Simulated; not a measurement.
Problem. Bh3+, configuration [Rn] 5f14 6d4. All-electron calculation, scalar-relativistic Kohn-Sham, PBEsol, spin-polarised, spherical densities, finite nucleus; open shells are filled with parallel spins first (spin-orbit coupling, left out, can overturn this in heavy ions); Fermi nuclear charge, rms radius 5.97 fm (estimated from 0.836 A^(1/3) + 0.57 fm). Program: a radial shooting solver on a logarithmic mesh with Libxc functionals. Some entries of the table are withheld. Estimate them.

orbital  occ.  eigenvalue (hartree)  <r> (bohr)  r(max) (bohr)
1s down     1             -6241.519     0.01069       0.005942
1s up       1             -6241.519     0.01069       0.005942
2s up       1             -1243.425     0.04484        0.03749
2s down     1             -1243.421     0.04484        0.03749
2p up       3             -964.1667     0.04412        0.03390
2p down     3             -964.1631     0.04412        0.03390
3s up       1             -329.4860      0.1165         0.1077
3s down     1             -329.4846      0.1165         0.1077
3p up       3             -254.4166      0.1247         0.1147
3p down     3             -254.4152      0.1247         0.1147
3d up       5             -204.2118      0.1146        0.09467
3d down     5             -204.2091      0.1146        0.09467
4s up       1             -92.16744      0.2490         0.2386
4s down     1             -92.16426      0.2490         0.2386
4p up       3             -67.81989      0.2758         0.2633
4p down     3             -67.81695      0.2758         0.2633
4d up       5             -48.69580      0.2847         0.2658
4d down     5             -48.69231      0.2847         0.2658
4f up       7             -30.25491      0.2720         0.2250
4f down     7             -30.25164      0.2720         0.2250
5s up       1             -23.39594      0.4965         0.4789
5s down     1             -23.38841      0.4965         0.4789
5p up       3             -15.40379      0.5695         0.5430
5p down     3             -15.39728      0.5696         0.5430
5d up       5              -8.61014      0.6491         0.6002
5d down     5              -8.60355      0.6488         0.6002
6s up       1              -4.65603       1.054         0.9758
6s down     1              -4.61797       1.047         0.9732
6p up       3              -2.68664       1.325          1.190
6p down     3              -2.61118       1.311          1.181
5f up       7              -2.39256      0.8317         0.6862
5f down     7              -2.37396      0.8251         0.6857
7s up       0              -1.18167         (1)          2.235
6d up       4              -1.17793       1.890          1.605
7s down     0              -1.07674         (2)          2.257
6d down     0              -1.06785       1.892          1.583
7p up       0              -0.77949       3.173          2.900

Solution. 
(1) 7s up <r> (bohr): 2.443
(2) 7s down <r> (bohr): 2.483

Timing: the run behind this took 0.5 s of wall time on one thread (processor not recorded).
